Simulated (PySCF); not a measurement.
Isomers of C4H11NOSi, one GFN2-xTB conformer each. Single-point energies are computed at PBE0/pcSseg-1 (PySCF, gas phase, no added dispersion term), electronic only.

Question: Rank them by PBE0/pcSseg-1 energy, lowest first (kJ/mol).
A. `[CH3:1][O:2][C@@H:3]1[CH2:4][CH2:5][NH:6][SiH2:7]1` with C1–O2–C3–C4 -70°, O2–C3–C4–C5 -154°, C3–C4–C5–N6 41°, C4–C5–N6–Si7 -29°, C5–N6–Si7–C3 7°
B. `[CH2:1]=[N:2][SiH2:3][C@H:4]([CH3:5])[CH2:6][OH:7]` with C1–N2–Si3–C4 122°, N2–Si3–C4–C5 172°, Si3–C4–C6–O7 -67°, C4–C6–O7–H 57°
C. `[CH2:1]=[CH:2][Si@@H:3]([OH:4])[N:5]([CH3:6])[CH3:7]` with C1–C2–Si3–O4 -62°, C2–Si3–O4–H 57°, C2–Si3–N5–C6 -167°
D. `[CH3:1][O:2][SiH2:3][NH:4][CH:5]1[CH2:6][CH2:7]1` with C1–O2–Si3–N4 -60°, O2–Si3–N4–C5 180°, Si3–N4–C5–C6 -142°
E. `[OH:1][Si@H:2]1[CH2:3][CH2:4][CH2:5][NH:6][CH2:7]1` with H–O1–Si2–C3 -176°, O1–Si2–C3–C4 78°, Si2–C3–C4–C5 52°, C3–C4–C5–N6 -68°, C4–C5–N6–C7 70°
F. `[CH2:1]=[CH:2][CH2:3][NH:4][SiH2:5][O:6][CH3:7]` with C1–C2–C3–N4 -129°, C2–C3–N4–Si5 142°, C3–N4–Si5–O6 176°, N4–Si5–O6–C7 176°

Answer: E (0.0), C (34.0), D (88.8), F (99.4), A (132.8), B (157.9).

As drawn, the lowest has an N–H bond and an Si–O bond, which the highest lacks; the highest has a C=N bond, which the lowest lacks. GFN2-xTB itself gives, in the same order: 16.7, 48.6, 0.0, 25.6, 80.5, 176.0. GFN2-xTB puts CO[SiH2]NC1CC1 lowest instead; measured from each level's own lowest isomer, the values differ by up to 88.8 kJ/mol (CO[SiH2]NC1CC1: 0.0 against 88.8).

Q: Which frontier levels, dipoles and rotational constants go with these structures?

A: 
| SMILES | HOMO (eV, PBE0/pcSseg-1) | LUMO (eV) | dipole (D) | A, B, C (MHz) |
| --- | --- | --- | --- | --- |
| O[Si@H]1CCCNC1 | -5.74 | 0.81 | 1.00 | 3073, 1963, 1514 |
| C=C[Si@@H](O)N(C)C | -6.35 | -0.48 | 1.91 | 2717, 1792, 1267 |
| CO[SiH2]NC1CC1 | -6.86 | 1.12 | 1.54 | 5332, 1016, 949.0 |
| C=CCN[SiH2]OC | -6.62 | 0.41 | 0.64 | 8045, 764.5, 749.9 |
| CO[C@@H]1CCN[SiH2]1 | -6.54 | 0.78 | 1.90 | 3923, 1592, 1207 |
| C=N[SiH2][C@H](C)CO | -7.24 | -1.11 | 2.70 | 2893, 1595, 1107 |

Cost: 6 timed runs behind this (PBE0/pcSseg-1 NMR shielding; inputs of 18 atoms) took 29 to 53 s of wall time each (median 51 s), on one thread of Arm Neoverse N1 or Arm Neoverse V1. The hosts were shared with other jobs.
